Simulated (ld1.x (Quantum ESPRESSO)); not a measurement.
Building the RRKJ potential for tantalum (PBE, scalar-relativistic).

```json
{"Element": "tantalum (Ta)", "Generator": "ld1.x (Quantum ESPRESSO) 7.5", "Type": "norm-conserving RRKJ (Kleinman–Bylander form)", "Functional": "PBE", "Relativity": "scalar-relativistic", "Frozen core": "[Xe] 4f14", "Valence charge": "5", "Reference configuration": "5d3 6s2 6p0", "Partial waves": "6s (bound): rc 2.40 bohr; 5d (bound): rc 2.75 bohr; 6p (bound, empty): rc 3.50 bohr", "Local potential": "the p channel", "Core correction": "none"}
```

All-electron outer shells of the reference configuration (PBE, scalar-relativistic, ld1.x):

```tsv
shell	level (eV)	outermost node (bohr)	outermost maximum (bohr)
5p	-39.40	0.58	1.13
4f	-24.70	–	0.44
6s	-5.44	1.32	2.78
5d	-3.59	0.65	1.58
6p	-1.39	1.60	3.89
```

(1) Does the generator finish with these settings?

Results:

(1) No. ld1.x (Quantum ESPRESSO) 7.5 stopped with "compute_chi: n is too large": the Bessel-function wave could not be built (negative determinant in compute_phi), and the routine for χ then failed on it.

Time and hardware: the calculation behind this lasted 0.15 s of wall time on one thread (processor not recorded).
